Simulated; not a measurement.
Consider the ligand exchange at the Si–C bond: `[SiH3]C1B[SiH2]1` + `OC(O)=S` → `OC(=S)O[SiH3]` + `B1C[SiH2]1`.

Isolated molecules relaxed with PBE0-D4/def2-TZVP; ΔE leaves out vibrations. CBS: MP2 limit from def2 TZ/QZ plus the TZ coupled-cluster correction, frozen cores. DFT in def2-TZVPP. B3LYP here is the variant with VWN-RPA as its local correlation; programs differ in this. One conformer a species, not always the lowest.

```
             level  ΔE (kJ/mol)  difference from CCSD(T)/CBS
            PBE-D4        -60.8                          6.3
         r2SCAN-D4        -65.1                          2.0
          B3LYP-D4        -71.3                         -4.2
           ωB97X-V        -63.2                          3.9
           ωB97M-V        -66.0                          1.1
            B2PLYP        -72.6                         -5.5
            r2SCAN        -65.4                          1.7
              PBE0        -59.7                          7.4
             B3LYP        -73.2                         -6.1
   CCSD/def2-TZVPP        -67.1                          0.0
     HF/def2-QZVPP        -73.0                         -5.9
    MP2/def2-QZVPP        -68.1                         -1.0
SCS-MP2/def2-QZVPP        -70.5                         -3.4
      HF/CBS(def2)        -73.1                         -6.0
     MP2/CBS(def2)        -67.6                         -0.5
    CCSD/CBS(def2)        -66.3                          0.8
       CCSD(T)/CBS        -67.1                            0
```

Largest T1 diagnostic among the species: 0.016.

In def2-TZVPP, CCSD(T) changes the Hartree–Fock value by +4.4 kJ/mol (the triples alone add −0.8 kJ/mol) and MP2 changes it by +3.9 kJ/mol.

CCSD(T)/CBS has its own doubt, a few kJ/mol and more with outer-core shells, so smaller differences from it don't rank the levels.

Wall-clock times of runs on species here (6 to 11 atoms): PBE-D4/def2-TZVPP single point (4 runs), 1.1 to 4.8 s each; r2SCAN-D4/def2-TZVPP single point (4 runs), 1.9 to 10 s each; MP2/def2-QZVPP single point (4 runs), 7 to 41 s each; CCSD(T)/def2-TZVPP single point (4 runs), 15 s to 11 min each. They ran on 2 to 4 threads of various Arm Neoverse and Intel Xeon processors. The hosts were shared, and the program was a development build.
